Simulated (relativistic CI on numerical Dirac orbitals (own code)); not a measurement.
## Level scheme of No⁴⁺

Computed by Dirac-Coulomb-Breit CI, separate exchange-only KLI orbitals for each configuration, model QED, valence Slater integrals scaled by 0.85 (own radial code, finite nucleus).

Configuration list (outside the closed core [Rn]): 5f12.

The lowest level is 5f12 3H_6, with 97 % of that term; Hund's rules for 5f12 give 3H with J = 6, in agreement.

| No. | Configuration | Term | J | E (eV) | % | Landé g |
| --- | --- | --- | --- | --- | --- | --- |
| 1 | 5f12 | 3H | 6 | 0.0000 | 97 | 1.161 |
| 2 | 5f12 | 3F | 4 | 0.4794 | 60 | 1.141 |
| 3 | 5f12 | 1D | 2 | 1.9072 | 49 | 0.955 |
| 4 | 5f12 | 3H | 5 | 2.1643 | 100 | 1.032 |
| 5 | 5f12 | 3F | 4 | 2.6819 | 35 | 1.016 |
| 6 | 5f12 | 3F | 3 | 2.8132 | 100 | 1.082 |
| 7 | 5f12 | 3P | 2 | 4.1995 | 55 | 1.134 |
| 8 | 5f12 | 3P | 0 | 4.2510 | 78 |  |
| 9 | 5f12 | 1I | 6 | 4.7563 | 97 | 1.004 |
| 10 | 5f12 | 3H | 4 | 4.7709 | 61 | 0.890 |
| 11 | 5f12 | 3P | 1 | 5.1751 | 100 | 1.500 |
| 12 | 5f12 | 1D | 2 | 6.3573 | 49 | 1.074 |
| 13 | 5f12 | 1S | 0 | 10.0231 | 78 |  |

Energies count from the lowest computed level.

The mean weight of the leading LS term, summed over parents, in these 13 levels is 74 %, and that of the leading jj configuration (from the same eigenvectors) 93 %, so jj coupling describes them better and the LS labels are nominal.

One configuration and one scale for all Slater integrals: terms of lower spin can come out thousands of cm⁻¹ low, and their order can be wrong.

LS names give the leading component of a level, which can be under half, so a name can repeat, a term be missing and a line seem to break the LS rules.

Run time: the calculation behind this took 0.27 s (wall time) on one thread (processor not recorded).
